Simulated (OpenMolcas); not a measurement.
**Cr2+: moving the ligands**

Cr2+ with 2 ligands (cyanide (C-bound)) in linear coordination (D∞h) at 1.85 Å. Ligand basis ANO-RCC-VDZP.

- Program: OpenMolcas
- Method: SS-CASPT2, IPEA 0.25 Eh, imaginary shift 0.1 Eh (closed shells correlated: 3s 3p and the ligand valence shells)
- Basis: ANO-RCC-VTZP [6s5p3d2f1g]
- Scalar Hamiltonian: DKH2, point nucleus
- Active space: 4 electrons in 5 orbitals (3d)
- State averaging: 2S+1 = 5 even, 5 roots; 2S+1 = 3 even, 45 roots; 2S+1 = 1 even, 50 roots
- Spin-orbit coupling: state interaction with AMFI integrals over the reference wave functions

Runs around this geometry, states (labels by Λ). Energies in cm-1 above the lowest state or level, χT in cm3 K/mol.

```tsv
R (Å)	Ground state	First state of that spin	First gap with spin-orbit (degeneracies)	χT at 300 K	First state of another spin
1.78	5Σ	5Π 3380	4 (1, 2)	2.923	3Δ 14780
1.85	5Σ	5Π 3490	4 (1, 2)	2.920	3Γ 15400
1.91	5Σ	5Π 3550	4 (1, 2)	2.917	3Γ 15740
```

Roots that are degenerate in the reference are averaged as groups; the widest CASPT2 spread within a group is 92 cm-1 (the 2-fold group of multiplicity 1 near 56800 cm-1 above the lowest state of its run, R = 1.78). Shifts and gaps below about the spread of the groups concerned are not significant. Over all roots computed the reference weight is 0.71 to 0.75 in R = 1.78, 0.72 to 0.76 in R = 1.85, 0.72 to 0.76 in R = 1.91; a low but even weight reflects the number of correlated electrons. Ligand-to-metal charge-transfer states are missing. With cyanide B can be far above the real value. With no ligand orbital active B as a rule stays too high, so bands that hang on it stand too high and its fall with covalency is understated. No π* orbital is active, which lowers the field, and the bond length is a model value, so 10Dq can be off either way by tens of per cent, and charge-transfer states below the high d-d states are missing. The least metal-like active orbital is 71 % on the metal (Löwdin) and no ligand orbital is active, so the numbers are rough (holds for R = 1.78). The least metal-like active orbital is 75 % on the metal (Löwdin) and no ligand orbital is active, so the numbers are rough (holds for R = 1.85). The least metal-like active orbital is 78 % on the metal (Löwdin) and no ligand orbital is active, so the numbers are rough (holds for R = 1.91). No measured value stands beside these numbers; the geometry is a model, was not optimised and need not be the one that this ion takes.

Run times: 3 timed runs behind this (inputs of 5 atoms) needed 2 to 2.3 min of wall time each, on one thread of Arm Neoverse V1 or Arm Neoverse V2. Launch command: `OMP_NUM_THREADS=1 MOLCAS_MEM=2457 MOLCAS_PROJECT=a pymolcas a.inp > a.log`. The hosts were shared, so the times are rough.
